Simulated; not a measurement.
Consider the cleavage of the B–Si bond: `C[SiH](F)BS` + NH₃ → `NBS` + `C[SiH2]F`.

Computed with an electronic-structure code on PBE0-D4/def2-TZVP structures; ΔE is electronic, products minus reactants. CCSD(T)/CBS adds triple-zeta CCSD(T) − MP2 to the extrapolated MP2 energy (def2 sets, frozen cores). This one scheme is used for every species. Functionals use def2-TZVPP. HSE06 is defined as in plane-wave codes. Each species was taken in one conformer, which may not be the lowest.

Is it downhill or uphill in electronic energy at CCSD(T)/CBS, and by how much? (Best estimate.)

The calculation gave: Downhill: ΔE = -126.5 kJ/mol.

What do these levels give: r2SCAN-D4, r2SCAN0-D4, HSE06-D4, r2SCAN, SCS-MP2/def2-QZVPP, MP2/CBS(def2)? (An estimate is asked.)

The program gave: r2SCAN-D4 -128.8, r2SCAN0-D4 -131.9, HSE06-D4 -124.5, r2SCAN -130.2, SCS-MP2/def2-QZVPP -135.7, MP2/CBS(def2) -133.1 kJ/mol.

Largest T1 diagnostic among the species: 0.014.

Leaving LDA and LC-ωPBE aside and taking each functional with its dispersion term where it has one, the values, not all of them listed here, spread over 19.9 kJ/mol, from CAM-B3LYP-D4 to revPBE-D4. LDA lies −7.6 kJ/mol from PBE without D4. In def2-TZVPP, CCSD(T) changes the Hartree–Fock value by +20.8 kJ/mol (the triples alone add +3.1 kJ/mol) and MP2 changes it by +14.2 kJ/mol.

Wall times of runs on species here (4 to 11 atoms): revPBE-D4/def2-TZVPP single point (4 runs), 0.56 to 2 s each; PBE0-D4/def2-TZVP vibrational analysis (4 runs), 7.5 s to 2.2 min each. They ran on 2 to 4 threads of AMD EPYC 7R13 (where recorded). Some hosts were shared, so the times are rough. The program was a development build.
